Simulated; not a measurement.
Ta, 73 electrons, occupied as [Xe] 4f14 5d3 6s2.

Method: Dirac Kohn-Sham, LDA (Slater exchange, Perdew-Wang correlation), spin-unpolarised, spherical densities, point nucleus; open shells fill j = l - 1/2 first; computed with a radial shooting solver on a logarithmic mesh with Libxc functionals.

Energy parts (eV):
part                       energy
total                  -424951.70
kinetic                 477026.89
electron-nucleus      -1060243.12
Hartree                 166646.39
exchange-correlation     -8381.86

Orbitals (lengths in bohr, moments of r in powers of bohr; r(max) is where P^2 peaks):
| orbital | occ. | eigenvalue (eV) | r(max) | <r> | small-component weight |
|---|---|---|---|---|---|
| 1s1/2 | 2 | -67221.78 | 0.01168 | 0.01867 | 7.55e-02 |
| 2s1/2 | 2 | -11542.58 | 0.06709 | 0.07838 | 1.71e-02 |
| 2p1/2 | 2 | -11034.01 | 0.04993 | 0.06489 | 1.71e-02 |
| 2p3/2 | 4 | -9765.099 | 0.05667 | 0.07273 | 1.55e-02 |
| 3s1/2 | 2 | -2643.188 | 0.1891 | 0.2045 | 5.60e-03 |
| 3p1/2 | 2 | -2416.836 | 0.1771 | 0.1944 | 5.55e-03 |
| 3p3/2 | 4 | -2143.739 | 0.1910 | 0.2090 | 5.08e-03 |
| 3d3/2 | 4 | -1760.502 | 0.1496 | 0.1830 | 4.97e-03 |
| 3d5/2 | 6 | -1700.972 | 0.1535 | 0.1875 | 4.84e-03 |
| 4s1/2 | 2 | -537.8577 | 0.4294 | 0.4589 | 1.84e-03 |
| 4p1/2 | 2 | -444.5979 | 0.4294 | 0.4645 | 1.75e-03 |
| 4p3/2 | 4 | -381.4788 | 0.4589 | 0.4979 | 1.57e-03 |
| 4d3/2 | 4 | -228.0187 | 0.4563 | 0.5167 | 1.38e-03 |
| 4d5/2 | 6 | -216.4237 | 0.4657 | 0.5282 | 1.33e-03 |
| 4f5/2 | 6 | -25.5366 | 0.4378 | 0.6342 | 9.13e-04 |
| 4f7/2 | 8 | -23.5514 | 0.4430 | 0.6452 | 8.92e-04 |
| 5s1/2 | 2 | -72.6284 | 0.9886 | 1.101 | 4.00e-04 |
| 5p1/2 | 2 | -45.5461 | 1.064 | 1.221 | 3.25e-04 |
| 5p3/2 | 4 | -36.7302 | 1.151 | 1.330 | 2.76e-04 |
| 5d3/2 | 3 | -3.9355 | 1.564 | 2.209 | 1.06e-04 |
| 5d5/2 | 0 | -3.3572 | 1.621 | 2.324 | 9.67e-05 |
| 6s1/2 | 2 | -5.5214 | 2.761 | 3.298 | 4.41e-05 |

The highest occupied level is 5d3/2 at -3.936 eV. The density falls to 0.001 e/bohr^3 at r = 4.88 bohr. For comparison, the ionisation energy in NIST's Atomic Spectra Database is 7.550 eV (measured). In exact Kohn-Sham theory the highest level is minus the ionisation energy, but local and semilocal functionals leave it too shallow, through self-interaction and a potential that decays too fast; potentials with the right tail come closer.

Beside tabulated values, note that spin-unpolarised runs miss the spin-polarisation part of the exchange energy of open shells.

Time and hardware: the calculation behind this took 0.22 s (wall time) on one thread (processor not recorded).
